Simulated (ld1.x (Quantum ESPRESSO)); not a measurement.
**radon: TM pseudisation with PBEsol, fully relativistic reference atom.**

The input file (ld1.x (Quantum ESPRESSO) 7.5):

```
&input
   title='Rn', zed=86., rel=2, dft='PBESOL', iswitch=3,
   config='[Xe] 4f14 5d10 6s2 6p6', rel_dist='average',
   nld=3, rlderiv=2.05, eminld=-4.0, emaxld=5.0, deld=0.02
 /
 &inputp
   pseudotype=2, tm=.true., lloc=0,
   nlcc=.true., rcore=1.55,
   file_pseudopw='Rn.UPF', file_wfcaegen='ae.wfc', file_wfcncgen='nc.wfc', file_beta='beta', file_chi='chi'
 /
2
6P  2  1   6.00   0.00  1.90  1.90  0.0
6S  1  0   2.00   0.00  1.65  1.65  0.0
 &test
   configts(1)='6s2 6p6'
 /
```

Command:

```bash
ld1.x < Rn.in > Rn.out
```

The program printed (shortened: banner, matrices, multipoles, cross overlaps and the repeated all-electron block are left out):

```
Program LD1 v.7.5
     --------------------------- All-electron run ----------------------------

     Rn
     dirac relativistic calculation

     atomic number is 86.00
     dft =PBESOL   lsd =0 sic =0 latt =0  beta=0.20 tr2=1.0E-14
     Exchange-correlation= PBESOL
                           (   1   4  10   8   0   0   0)
     mesh =1285 r(mesh) =  99.05277 a.u. xmin = -7.00 dx = 0.01250
     1 Ry =  13.60569312 eV, c = 137.03599908

     n l j   nl                  e(Ry)          e(Ha)          e(eV)
     Spin orbit split results
     1 0 0.5 1S 1( 2.00)     -7233.9319     -3616.9659    -98422.6571
     2 0 0.5 2S 1( 2.00)     -1315.9558      -657.9779    -17904.4906
     2 1 0.5 2P 1( 2.00)     -1265.8808      -632.9404    -17223.1854
     2 1 1.5 2P 1( 4.00)     -1063.7400      -531.8700    -14472.9202
     3 0 0.5 3S 1( 2.00)      -322.6483      -161.3241     -4389.8536
     3 1 0.5 3P 1( 2.00)      -299.9953      -149.9976     -4081.6437
     3 1 1.5 3P 1( 4.00)      -254.2781      -127.1390     -3459.6296
     4 0 0.5 4S 1( 2.00)       -76.8671       -38.4335     -1045.8301
     4 1 0.5 4P 1( 2.00)       -66.8987       -33.4493      -910.2029
     4 1 1.5 4P 1( 4.00)       -55.4000       -27.7000      -753.7560
     3 2 1.5 3D 1( 4.00)      -217.6129      -108.8064     -2960.7741
     3 2 2.5 3D 1( 6.00)      -208.0431      -104.0215     -2830.5700
     5 0 0.5 5S 1( 2.00)       -14.7513        -7.3757      -200.7019
     5 1 0.5 5P 1( 2.00)       -11.1400        -5.5700      -151.5668
     5 1 1.5 5P 1( 4.00)        -8.7301        -4.3650      -118.7787
     4 2 1.5 4D 1( 4.00)       -39.3013       -19.6506      -534.7210
     4 2 2.5 4D 1( 6.00)       -37.1599       -18.5800      -505.5866
     4 3 2.5 4F 1( 6.00)       -16.1382        -8.0691      -219.5717
     4 3 3.5 4F 1( 8.00)       -15.6207        -7.8104      -212.5308
     5 2 1.5 5D 1( 4.00)        -3.5688        -1.7844       -48.5557
     5 2 2.5 5D 1( 6.00)        -3.2435        -1.6218       -44.1306
     6 0 0.5 6S 1( 2.00)        -1.6001        -0.8000       -21.7703
     6 1 0.5 6P 1( 2.00)        -0.7633        -0.3816       -10.3852
     6 1 1.5 6P 1( 4.00)        -0.5002        -0.2501        -6.8049
     Averaged results
     1 0     1S 1( 2.00)     -7233.9319     -3616.9659    -98422.6571
     2 0     2S 1( 2.00)     -1315.9558      -657.9779    -17904.4906
     2 1     2P 1( 6.00)     -1131.1203      -565.5601    -15389.6753
     3 0     3S 1( 2.00)      -322.6483      -161.3241     -4389.8536
     3 1     3P 1( 6.00)      -269.5171      -134.7586     -3666.9676
     4 0     4S 1( 2.00)       -76.8671       -38.4335     -1045.8301
     4 1     4P 1( 6.00)       -59.2329       -29.6165      -805.9050
     3 2     3D 1(10.00)      -211.8710      -105.9355     -2882.6516
     5 0     5S 1( 2.00)       -14.7513        -7.3757      -200.7019
     5 1     5P 1( 6.00)        -9.5334        -4.7667      -129.7081
     4 2     4D 1(10.00)       -38.0165       -19.0082      -517.2404
     4 3     4F 1(14.00)       -15.8425        -7.9213      -215.5483
     5 2     5D 1(10.00)        -3.3736        -1.6868       -45.9006
     6 0     6S 1( 2.00)        -1.6001        -0.8000       -21.7703
     6 1     6P 1( 6.00)        -0.5879        -0.2939        -7.9984

     final scf error:  9.3E-15 reached in  29 iterations

     Etot =  -47230.501154 Ry,  -23615.250577 Ha, -642603.704753 eV

     Ekin =   56062.499260 Ry,   28031.249630 Ha,  762769.160634 eV
     Encl = -120446.695689 Ry,  -60223.347844 Ha,-1638760.779220 eV
     Eh   =   17990.222578 Ry,    8995.111289 Ha,  244769.447608 eV
     Exc  =    -836.527303 Ry,    -418.263652 Ha,  -11381.533774 eV

     normalization and overlap integrals

     s(1S/1S) =  1.000000  <r> =   0.0150  <r2> =    0.0003  r(max) =   0.0092
     s(2S/2S) =  1.000000  <r> =   0.0625  <r2> =    0.0047  r(max) =   0.0534
     s(2P/2P) =  1.000000  <r> =   0.0510  <r2> =    0.0033  r(max) =   0.0396
     s(2P/2P) =  1.000000  <r> =   0.0605  <r2> =    0.0045  r(max) =   0.0472
     s(3S/3S) =  1.000000  <r> =   0.1625  <r2> =    0.0304  r(max) =   0.1508
     s(3P/3P) =  1.000000  <r> =   0.1533  <r2> =    0.0275  r(max) =   0.1399
     s(3P/3P) =  1.000000  <r> =   0.1704  <r2> =    0.0337  r(max) =   0.1566
     s(4S/4S) =  1.000000  <r> =   0.3565  <r2> =    0.1436  r(max) =   0.3398
     s(4P/4P) =  1.000000  <r> =   0.3564  <r2> =    0.1446  r(max) =   0.3356
     s(4P/4P) =  1.000000  <r> =   0.3917  <r2> =    0.1743  r(max) =   0.3663
     s(3D/3D) =  1.000000  <r> =   0.1475  <r2> =    0.0255  r(max) =   0.1219
     s(3D/3D) =  1.000000  <r> =   0.1527  <r2> =    0.0272  r(max) =   0.1250
     s(5S/5S) =  1.000000  <r> =   0.7693  <r2> =    0.6624  r(max) =   0.7194
     s(5P/5P) =  1.000000  <r> =   0.8113  <r2> =    0.7404  r(max) =   0.7469
     s(5P/5P) =  1.000000  <r> =   0.8958  <r2> =    0.9026  r(max) =   0.8254
     s(4D/4D) =  1.000000  <r> =   0.3925  <r2> =    0.1778  r(max) =   0.3572
     s(4D/4D) =  1.000000  <r> =   0.4035  <r2> =    0.1877  r(max) =   0.3663
     s(4F/4F) =  1.000000  <r> =   0.4044  <r2> =    0.1938  r(max) =   0.3192
     s(4F/4F) =  1.000000  <r> =   0.4102  <r2> =    0.1993  r(max) =   0.3232
     s(5D/5D) =  1.000000  <r> =   1.0583  <r2> =    1.2828  r(max) =   0.9237
     s(5D/5D) =  1.000000  <r> =   1.0935  <r2> =    1.3706  r(max) =   0.9471
     s(6S/6S) =  1.000000  <r> =   1.8669  <r2> =    3.9249  r(max) =   1.6416
     s(6P/6P) =  1.000000  <r> =   2.2312  <r2> =    5.6888  r(max) =   1.8835
     s(6P/6P) =  1.000000  <r> =   2.5902  <r2> =    7.7112  r(max) =   2.1343

     ------------------------ End of All-electron run ------------------------

     --------------------- Generating NC pseudopotential ---------------------

      Generating local pot.: lloc=0, matching radius rcloc =   1.6500

      Computing core charge for nlcc:

       r > 1.56 : true rho core
       r < 1.56 : rho core = a sin(br)/r    a=   6.67  b=   1.74

      Integrated core pseudo-charge :   7.63

     Fully relativistic calculation: |psi|^2

     Wfc 6P LC norm =  0.99988442 SC norm =  0.00011504 missing  0.00000054

     Wfc 6P LC norm =  0.99991557 SC norm =  0.00007608 missing  0.00000835

      Wfc   6P  rcut= 1.907  Using Troullier-Martins method

      Wfc   6P  rcut= 1.907  Using Troullier-Martins method

     ------------------- End of pseudopotential generation -------------------

     Computing logarithmic derivative in   2.04301
     Computing logarithmic derivative in   2.04301
     Computing the partial wave expansion
       no projector for channel:   0
     R is outside the sphere for l=    1 j= 0.50
     R is outside the sphere for l=    1 j= 1.50

     ---------------------- Testing the pseudopotential ----------------------

     Rn
     dirac relativistic calculation

     atomic number is 86.00   valence charge is  8.00
     dft =PBESOL   lsd =0 sic =0 latt =0  beta=0.20 tr2=1.0E-14
     mesh =1285 r(mesh) =  99.05277 xmin = -7.00 dx = 0.01250

     n l  j  nl             e AE (Ry)       e PS (Ry)    De AE-PS (Ry)
     1 0 0.5 6S   1( 2.00)       -1.60009       -1.60010        0.00001
     2 1 0.5 6P   1( 2.00)       -0.76330       -0.76329       -0.00001
     2 1 1.5 6P   1( 4.00)       -0.50015       -0.50016        0.00000

     eps = 8.6E-15  iter = 11

     Etot =  -47230.501154 Ry,  -23615.250577 Ha, -642603.704753 eV
     Etotps =   -39.476917 Ry,     -19.738459 Ha,    -537.110822 eV

     Ekin =       7.590263 Ry,       3.795131 Ha,     103.270788 eV
     Encl =     -57.525390 Ry,     -28.762695 Ha,    -782.672804 eV
     Ehrt =      24.858172 Ry,      12.429086 Ha,     338.212660 eV
     Ecxc =     -15.677434 Ry,      -7.838717 Ha,    -213.302356 eV
     (Ecc =      -9.022261 Ry,      -4.511131 Ha,    -122.754120 eV)
     Epseu=       1.277472 Ry,       0.638736 Ha,      17.380890 eV

     ---------------------- End of pseudopotential test ----------------------
```

Generation and configuration tests took about 1.7 s on one core of a shared server CPU.
